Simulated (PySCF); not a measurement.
Isomers of C4HF5, one GFN2-xTB conformer each. Single-point energies are computed at PBE0/pcSseg-1 (PySCF, gas phase, no added dispersion term), electronic only.

| SMILES | GFN2-xTB relative energy (kJ/mol) |
| --- | --- |
| F/C=C(\F)C(F)=C(F)F | 0.0 |
| C#CC(F)(F)C(F)(F)F | 33.9 |

Conformers: `[F:1]/[CH:2]=[C:3](\[F:4])[C:5]([F:6])=[C:7]([F:8])[F:9]` with C2–C3–C5–F6 0°.

Q: What does PBE0/pcSseg-1 give for the same structures?

A: 
```tsv
SMILES	PBE0/pcSseg-1 E (Eh)	PBE0/pcSseg-1 (kJ/mol)	GFN2-xTB (kJ/mol)	point group
C#CC(F)(F)C(F)(F)F	-651.46142	0.0	33.9	Cs
F/C=C(\F)C(F)=C(F)F	-651.44978	30.6	0.0	Cs
```

GFN2-xTB puts F/C=C(\F)C(F)=C(F)F lowest instead. As drawn, the lower has a C≡C bond, which the higher lacks; the higher has a C=C bond outside aromatic rings, which the lower lacks.

Q: Which frontier levels, dipoles and rotational constants go with these structures?

A: 
```json
{"SMILES": "C#CC(F)(F)C(F)(F)F", "HOMO (eV, PBE0/pcSseg-1)": "-9.46", "LUMO (eV)": "-0.65", "dipole (D)": "2.51", "A, B, C (MHz)": "2203, 1521, 1315"}
{"SMILES": "F/C=C(\\F)C(F)=C(F)F", "HOMO (eV, PBE0/pcSseg-1)": "-7.11", "LUMO (eV)": "-1.20", "dipole (D)": "1.12", "A, B, C (MHz)": "3178, 977.5, 747.6"}
```

Timing: of two timed runs behind this (PBE0/pcSseg-1 NMR shielding; inputs of 10 atoms), the shorter took 14 s of wall time and the longer 39 s, on one thread of Intel Xeon at 2.7 GHz (where recorded). Some hosts were shared with other jobs.
